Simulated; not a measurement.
Geometry (Å), basis def2-TZVP:
```xyz
3

F     -1.46765    -0.29091     0.03214
C     -0.59792     0.67054    -0.01923
Cl     0.98802    -0.08265    -0.01022
```

Output of a run of the program:

```
WARN dft: RAYON_NUM_THREADS=1 ignored (pool sized by the plan → 1); use --threads N
Functional definition: SVWN5
integrals: 0.02 GiB planned
592 factors; their error is unknown
mean field: 0.20 GiB planned
mean field evaluation 1: about -16207.5409 eV, gradient 2.4e1 eV
mean field evaluation 2: about -16204.3910 eV, gradient 4.2e1 eV
mean field evaluation 4: about -16208.7559 eV, gradient 2.2e0 eV
mean field evaluation 8: about -16208.7566 eV, gradient 1.8e-1 eV
mean field evaluation 16: about -16208.7566 eV, gradient 7.2e-5 eV
mean field -16208.75660790 eV, -595.6608186504 hartree, gradient 7.2e-5 eV, S^2 0.000000; 0 other end points of the search recorded, 0 dependent functions left out
the calculation of the forces begins
reference -16208.75663121 eV, -595.6608195071 hartree; 16, 16 occupied and 83, 83 virtual orbitals, 592 factors
relax step   1: F+E_penalty+E_count = -16208.75660790 eV  Δ(F+E_penalty+E_count) = +0.000e0 eV  max|allowed force component| = 3.716e-1 eV/Å  Δτ_max = 0.0000 Å  (26 SCF iters, accepted)
these checks for a lower state are left out or cut short: starts, cluster_reference, orbital_swaps, neighbouring_geometries, increment
integrals: 0.02 GiB planned
592 factors; their error is unknown
mean field: 0.20 GiB planned
mean field -16208.75978620 eV, -595.6609354510 hartree, gradient 1.1e-5 eV, S^2 0.000000; 0 other end points of the search recorded, 0 dependent functions left out
the calculation of the forces begins
reference -16208.75980953 eV, -595.6609363082 hartree; 16, 16 occupied and 83, 83 virtual orbitals, 592 factors
relax step   2: F+E_penalty+E_count = -16208.75978620 eV  Δ(F+E_penalty+E_count) = -3.178e-3 eV  max|allowed force component| = 2.164e-1 eV/Å  Δτ_max = 0.0075 Å  (31 SCF iters, accepted)
these checks for a lower state are left out or cut short: starts, cluster_reference, orbital_swaps, neighbouring_geometries, increment
integrals: 0.02 GiB planned
592 factors; their error is unknown
mean field: 0.20 GiB planned
mean field evaluation 32: about -16208.7616 eV, gradient 1.1e-5 eV
mean field -16208.76160727 eV, -595.6610023740 hartree, gradient 1.1e-5 eV, S^2 0.000000; 0 other end points of the search recorded, 0 dependent functions left out
the calculation of the forces begins
reference -16208.76163059 eV, -595.6610032311 hartree; 16, 16 occupied and 83, 83 virtual orbitals, 592 factors
relax step   3: F+E_penalty+E_count = -16208.76160727 eV  Δ(F+E_penalty+E_count) = -1.821e-3 eV  max|allowed force component| = 5.213e-2 eV/Å  Δτ_max = 0.0076 Å  (31 SCF iters, accepted)
these checks for a lower state are left out or cut short: starts, cluster_reference, orbital_swaps, neighbouring_geometries, increment
integrals: 0.02 GiB planned
592 factors; their error is unknown
mean field: 0.19 GiB planned
mean field -16208.76165596 eV, -595.6610041633 hartree, gradient 1.1e-5 eV, S^2 0.000000; 0 other end points of the search recorded, 0 dependent functions left out
the calculation of the forces begins
reference -16208.76167928 eV, -595.6610050202 hartree; 16, 16 occupied and 83, 83 virtual orbitals, 592 factors
relax step   4: F+E_penalty+E_count = -16208.76165596 eV  Δ(F+E_penalty+E_count) = -4.869e-5 eV  max|allowed force component| = 1.420e-2 eV/Å  Δτ_max = 0.0009 Å  (32 SCF iters, accepted)
these checks for a lower state are left out or cut short: starts, cluster_reference, orbital_swaps, neighbouring_geometries, increment
integrals: 0.02 GiB planned
592 factors; their error is unknown
mean field: 0.20 GiB planned
mean field -16208.76166063 eV, -595.6610043349 hartree, gradient 1.1e-5 eV, S^2 0.000000; 0 other end points of the search recorded, 0 dependent functions left out
the calculation of the forces begins
reference -16208.76168394 eV, -595.6610051917 hartree; 16, 16 occupied and 83, 83 virtual orbitals, 592 factors
relax step   5: F+E_penalty+E_count = -16208.76166063 eV  Δ(F+E_penalty+E_count) = -4.669e-6 eV  max|allowed force component| = 5.215e-3 eV/Å  Δτ_max = 0.0004 Å  (32 SCF iters, accepted)
these checks for a lower state are left out or cut short: starts, cluster_reference, orbital_swaps, neighbouring_geometries, increment
integrals: 0.02 GiB planned
592 factors; their error is unknown
mean field: 0.20 GiB planned
mean field -16208.76166113 eV, -595.6610043531 hartree, gradient 1.1e-5 eV, S^2 0.000000; 0 other end points of the search recorded, 0 dependent functions left out
the calculation of the forces begins
reference -16208.76168444 eV, -595.6610052098 hartree; 16, 16 occupied and 83, 83 virtual orbitals, 592 factors
relax step   6: F+E_penalty+E_count = -16208.76166113 eV  Δ(F+E_penalty+E_count) = -4.942e-7 eV  max|allowed force component| = 7.855e-5 eV/Å  Δτ_max = 0.0001 Å  (31 SCF iters, accepted)
integrals: 0.02 GiB planned
592 factors; their error is unknown
mean field: 0.20 GiB planned
mean field evaluation 64: about -16207.4206 eV, gradient 2.5e1 eV
mean field -16208.76166113 eV, -595.6610043531 hartree, gradient 1.1e-5 eV, S^2 0.000000; 1 other end points of the search recorded, 0 dependent functions left out
the calculation of the forces begins
reference -16208.76168444 eV, -595.6610052098 hartree; 16, 16 occupied and 83, 83 virtual orbitals, 592 factors
Total energy: -16208.76168444 eV, -595.6610052098 hartree
Atom 0 at    -1.458878    -0.290291     0.031989 Å, force    -0.000079     0.000005     0.000001 eV/Å
Atom 1 at    -0.591427     0.667647    -0.019205 Å, force     0.000071    -0.000053     0.000001 eV/Å
Atom 2 at     0.972758    -0.080380    -0.010107 Å, force     0.000008     0.000047    -0.000002 eV/Å
Dipole moment:     0.063219    -0.203389     0.007462 e Å
```

Write an input that produces this run.

Several could match; the one computed here: 
Input:
```yaml
crystal:
  periodic: [false, false, false]
  atoms:
    - {symbol: F, position_ang: [-1.46765236, -0.29091169, 0.03213502]}
    - {symbol: C, position_ang: [-0.59791644, 0.67053518, -0.01923397]}
    - {symbol: Cl, position_ang: [0.98802176, -0.08264740, -0.01022420]}
basis:
  gaussian:
    orbitals: def2-TZVP
hamiltonian:
  xc: {name: SVWN5}
relax: {f_tol: 0.003, max_steps: 100}
```
